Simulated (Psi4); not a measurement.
C3H9O3Si, charge -1, singlet, geometry from GFN2-xTB (a state made from the parent by changing its charge) (a gas-phase anion, which may not be bound at this level). Base run: HF/STO-3G (Psi4 1.11).

Input for Psi4:
```
memory 2 GB

molecule mol {
-1 1
C     2.318989   -0.901373    0.320610
O     1.516937    0.209206    0.446222
Si    0.010652    0.189268   -0.300094
C    -0.405600    2.056615   -0.220097
O    -0.106681   -0.515200   -1.665919
O    -0.941042   -0.496980    0.933855
C    -2.264978   -0.737518    0.655207
H     1.986357   -1.713833    0.981766
H     2.303831   -1.282549   -0.706465
H     3.349884   -0.632931    0.588272
H    -1.463039    2.194867   -0.437918
H     0.153018    2.614445   -0.965505
H    -0.204195    2.499731    0.750552
H    -2.695153   -1.361397    1.449763
H    -2.841090    0.199406    0.599973
H    -2.382929   -1.250039   -0.306708
}

set {
  basis sto-3g
  reference rhf
  stability_analysis check
  scf_type pk
}

energy('scf')
print_variables()
```

The bond that is stretched is that between atoms 14 and 7. A test that says stable can miss a lower solution.

Each row names what was changed in the base input (with any setting that the change needs).

```
change                                                     ΔE vs base (kcal/mol)  <S^2>
---------------------------------------------------------  ---------------------  -----
base                                                                       0.000  0.000
stability_analysis = follow; reference = uhf                               0.000  0.000
bond × 1.25                                                                25.22  0.000
stability_analysis = follow; reference = uhf; bond × 1.25                  25.22  0.000
bond × 1.5                                                                  71.1  0.000
stability_analysis = follow; reference = uhf; bond × 1.5                    69.6  0.211
bond × 1.8                                                                 125.4  0.000
stability_analysis = follow; reference = uhf; bond × 1.8                    94.9  0.747
bond × 2.2                                                                 181.3  0.000
stability_analysis = follow; reference = uhf; bond × 2.2                   103.9  0.949
bond × 3.0                                                                 237.8  0.000
stability_analysis = follow; reference = uhf; bond × 3.0                   106.4  1.004
```

Psi4 reported an instability in these rows: stability_analysis = follow; reference = uhf; bond × 1.5; stability_analysis = follow; reference = uhf; bond × 1.8; stability_analysis = follow; reference = uhf; bond × 2.2; stability_analysis = follow; reference = uhf; bond × 3.0 (restricted rows aren't judged here).

A gas-phase anion may not be bound at this level; its values then depend on the basis.

Where a bond breaks into two radicals, a solution with restricted orbitals usually stops being the lowest and lies too high; an unrestricted one lies lower at the price of spin contamination, which <S^2> shows.
